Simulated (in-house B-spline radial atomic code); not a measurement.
Checks on a self-consistent run for the francium ion Fr²⁺, [Ne] 3s2 (3p1/2)1 (3p3/2)4 3d10 4s2 4p6 4d10 4f14 5s2 5p6 5d10 6s2 (6p1/2)2 (6p3/2)3 7s1. All numbers are computed (Dirac-Hartree-Fock, average of the jj configuration; Fermi nucleus of rms radius 5.6951 fm) with a radial B-spline atomic code at the basis-set limit, not measured.

| orbital | q | ε (Eh) | <1/r> | <r²> | small-component weight |
| --- | --- | --- | --- | --- | --- |
| 1s1/2 | 2 | -3748.69557 | 111.272 | 0.00030557 | 0.11188 |
| 2s1/2 | 2 | -695.33059 | 27.8449 | 0.00453457 | 0.026138 |
| 2p1/2 | 2 | -668.23555 | 27.728 | 0.003175 | 0.026173 |
| 2p3/2 | 4 | -561.34817 | 21.3711 | 0.00433372 | 0.022652 |
| 3s1/2 | 2 | -176.21665 | 10.2167 | 0.0291573 | 0.0089463 |
| 3p1/2 | 1 | -164.76450 | 10.0966 | 0.0265954 | 0.0088556 |
| 3p3/2 | 4 | -139.69740 | 8.44607 | 0.0324648 | 0.0078684 |
| 3d3/2 | 4 | -120.16454 | 8.33247 | 0.0245575 | 0.0077291 |
| 3d5/2 | 6 | -115.42783 | 7.97338 | 0.0261881 | 0.0074575 |
| 4s1/2 | 2 | -45.47491 | 4.3743 | 0.136155 | 0.0031798 |
| 4p1/2 | 2 | -39.97907 | 4.29039 | 0.136862 | 0.0031228 |
| 4p3/2 | 4 | -33.64737 | 3.70755 | 0.16398 | 0.0027162 |
| 4d3/2 | 4 | -24.88081 | 3.52207 | 0.165471 | 0.0025086 |
| 4d5/2 | 6 | -23.67774 | 3.39773 | 0.174391 | 0.0024099 |
| 4f5/2 | 6 | -12.12257 | 3.11174 | 0.173261 | 0.0020659 |
| 4f7/2 | 8 | -11.85352 | 3.06942 | 0.17741 | 0.0020315 |
| 5s1/2 | 2 | -10.44766 | 1.87689 | 0.618697 | 0.00092851 |
| 5p1/2 | 2 | -8.32475 | 1.77131 | 0.683917 | 0.00085164 |
| 5p3/2 | 4 | -6.92684 | 1.56741 | 0.821637 | 0.00072586 |
| 5d3/2 | 4 | -3.72215 | 1.34264 | 1.09185 | 0.0005542 |
| 5d5/2 | 6 | -3.51241 | 1.29779 | 1.15433 | 0.00052556 |
| 6s1/2 | 2 | -2.14615 | 0.773038 | 3.19812 | 0.00020839 |
| 6p1/2 | 2 | -1.51233 | 0.686132 | 4.00724 | 0.00016831 |
| 6p3/2 | 3 | -1.28516 | 0.609728 | 4.91644 | 0.00013734 |
| 7s1/2 | 1 | -0.58820 | 0.312973 | 17.7515 | 3.9599e-05 |

Electron-electron repulsion V_ee = 8600.6196 hartree.

Question: What total energy follows from the eigenvalues?

Answer: The eigenvalues count the repulsion twice, so E = Σqε - V_ee = -15546.755 - 8600.620 = -24147.375 hartree; the run printed -24147.375.

Question: Does the Dirac virial theorem hold?

Answer: For a point nucleus E = -2c²Σq·w, with w the small-component weight. Here Σq·w = 0.64252 and c = 137.0360, so the ratio E/(-2c²Σq·w) is 1.000651; the finite nucleus accounts for the departure from 1.

Question: What diamagnetic shielding (Lamb formula) and susceptibility (Langevin formula) do the radii give?

Answer: σ = (α²/3)Σq<1/r> = 706.302/(3·137.036²) = 12537 ppm, and χ = -0.79199×10⁻⁶·Σq<r²> = -55.41×10⁻⁶ cm³/mol with Σq<r²> = 69.969 bohr². Both are non-relativistic formulas without the paramagnetism of open shells; for so heavy an element the full relativistic shielding is larger by tens of per cent and can be twice as large.

Timing: the run behind this took 2.9 s on one thread (processor not recorded).
